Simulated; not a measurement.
```yaml
crystal:
  periodic: [false, false, false]
  atoms:
    - {symbol: F, position_ang: [0.332261, 0.940578, -2.924614]}
    - {symbol: Si, position_ang: [0.348800, 1.510991, -1.434473]}
    - {symbol: C, position_ang: [0.050485, 0.151785, -0.265885]}
    - {symbol: C, position_ang: [-0.145768, -0.726206, 0.557374]}
    - {symbol: Si, position_ang: [-0.449461, -2.134907, 1.640193]}
    - {symbol: H, position_ang: [-0.729798, 2.514986, -1.312954]}
    - {symbol: H, position_ang: [1.681165, 2.099747, -1.180806]}
    - {symbol: H, position_ang: [-1.716180, -1.983211, 2.394811]}
    - {symbol: H, position_ang: [0.716997, -2.420061, 2.509154]}
basis:
  gaussian: {orbitals: ANO-RCC-VTZP, fitting: {mean_field: def2-universal-jkfit}}
magnetization: {spin_polarized: true, initial_magnetization: 1}
hamiltonian: {xc: {name: revPBE0}, dispersion: d4}
multiplicity: 3
```

```sh
$ dft run in.yaml --threads 4 --pin off --events-out ev --progress --plain --max-ram 10444MiB
```

Shortened log:

```
Error: YAML parse error: error: line 17 column 1: unknown field `multiplicity`, expected one of crystal, accuracy, basis, kpoints, hamiltonian, magnetization, projection, total_charge, correlation, batch, efield, external_charges, scf, relax, neb, saddle, md, ramp, phonons, dielectric, real_time, elastic, magnetic_configurations, gw, evaluate, workflow, output, checkpoint, execution
  --> <input>:17:1
   |
15 | magnetization: {spin_polarized: true, initial_magnetization: 1}
16 | hamiltonian: {xc: {name: revPBE0}, dispersion: d4}
17 | multiplicity: 3
   | ^ unknown field `multiplicity`, expected one of crystal, accuracy, basis, kpoints, hamiltonian, magnetization, projection, total_charge, correlation, batch, efield, external_charges, scf, relax, neb, saddle, md, ramp, phonons, dielectric, real_time, elastic, magnetic_configurations, gw, evaluate, workflow, output, checkpoint, execution
```

(1) Something in this input is off. What?

Results:

(1) The input holds a key that doesn't belong there. The input was rejected before any iteration.
